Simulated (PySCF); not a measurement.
PySCF input:

```python
from pyscf import gto, scf, dft

mol = gto.M(
    atom='''
    F    -0.36358281   -1.27304471    1.29021730
    H    -0.45913799   -2.18809968    1.45584690
    C     0.83305584    1.17748341   -0.69623475
    O    -0.36305827    0.27079129   -0.74542317
    H     0.79829879    1.75265651   -1.61475862
    H     1.68759742    0.51057827   -0.67713904
    H     0.76397483    1.79517634    0.19388641
    H    -1.20857141    0.74438533   -0.83829743
    H    -0.40378527   -0.38852515    0.00930006
    ''',
    basis='def2-tzvpd',
    charge=1,
    spin=0,
    verbose=4,
)

mf = scf.RHF(mol).density_fit(auxbasis='def2-universal-jkfit')
mf.conv_tol = 1e-9
mf.max_cycle = 100
mf.max_memory = 1500
mf.kernel()
if not mf.converged:
    mf = mf.newton()
    mf.kernel(mf.make_rdm1())
mf.analyze()
```

Task: What final total energy does it print?

Result: -215.48379 Eh (HF/def2-TZVPD).

It need not be the lowest isomer of its formula.
